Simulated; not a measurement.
Calculated with an electronic-structure code (gas phase, PBE0-D4/def2-TZVP geometries, no zero-point term in ΔE). CBS: MP2 limit from def2 TZ/QZ plus the TZ coupled-cluster correction, frozen cores. This one scheme is used for every species. Functionals use def2-TZVPP. def2 core potentials past Kr. For Sn outer-core shells are correlated without core-valence functions, which leaves a few kJ/mol of doubt a bond. One conformer a species, not always the lowest.

`O[BH][SnH2][F]` + `[CH3][AlH2]` → `[F][SnH3]` + `[CH3][AlH][BH]O`  (redistribution)

`O[BH][SnH2][F]`:

Cartesian coordinates in Å:
```
O 0.662 -0.483 1.692
B -0.337 -0.886 0.906
Sn -0.354 0.327 -1.011
F 1.216 1.309 -0.322
H 1.179 0.241 1.294
H -1.061 -1.768 1.258
H 0.189 -0.299 -2.504
H -1.496 1.559 -1.313
```

`[CH3][AlH2]`:

Cartesian coordinates in Å:
```
C 0.445 0.483 0.609
Al -0.499 -0.567 -0.737
H 0.727 1.474 0.246
H -0.208 0.639 1.476
H 1.342 -0.020 0.979
H -1.364 0.148 -1.863
H -0.443 -2.156 -0.709
```

`[F][SnH3]`:

Z-matrix (Å, degrees):
```
Sn
F 1 1.926
H 1 1.701 2 104.7
H 1 1.701 2 104.7 3 -120.0
H 1 1.701 2 104.7 3 120.0
```

`[CH3][AlH][BH]O`:

```xyz
10

C     1.150   -1.182   -0.361
Al   -0.669   -0.463   -0.548
B    -1.229    1.375    0.467
O    -0.346    2.065    1.233
H     1.634   -1.249   -1.342
H     1.812   -0.606    0.291
H     1.118   -2.206    0.028
H    -1.679   -1.287   -1.468
H    -2.318    1.888    0.422
H     0.527    1.666    1.277
```

CCSD(T)/CBS gives +13.2 kcal/mol.

(1) Another level gave +13.3 kcal/mol. Which?
A. HF/def2-TZVPP
B. CCSD(T)/def2-TZVPP
C. ωB97M-V/def2-TZVPP
D. LDA (SPW92)/def2-TZVPP

Largest T1 diagnostic among the species: 0.015.

Answers

(1) C. ωB97M-V 13.3, LDA (SPW92) 15.3, HF/def2-TZVPP 9.5, CCSD(T)/def2-TZVPP 12.1 kcal/mol.

In def2-TZVPP, CCSD(T) changes the Hartree–Fock value by +2.6 kcal/mol (the triples alone add +0.5 kcal/mol) and MP2 changes it by +4.4 kcal/mol. Leaving LDA and LC-ωPBE aside and taking each functional with its dispersion term where it has one, the values, not all of them listed here, spread over 2.0 kcal/mol, from ωB97X-V to B97M-V. LDA lies +2.5 kcal/mol from PBE without D4.

CCSD(T)/CBS has its own doubt, a few kJ/mol and more with outer-core shells, so smaller differences from it don't rank the levels.

Wall times of runs on species here (5 to 10 atoms): PBE0-D4/def2-TZVPP single point (4 runs), 0.85 to 3.3 s each; LC-wPBE/def2-TZVPP single point (2 runs), 2.5 to 3.3 s each; B97M-V/def2-TZVPP single point (4 runs), 2.7 to 11 s each; wB97M-V/def2-TZVPP single point (4 runs), 3.7 to 14 s each; CCSD(T)/def2-TZVPP single point (4 runs), 6 s to 2.1 min each; PBE0-D4/def2-TZVP vibrational analysis (4 runs), 22 s to 2.4 min each. They ran on 2 threads of AMD EPYC 7B13 or Arm Neoverse V1 (where recorded). Some hosts were shared, and the program was a development build.
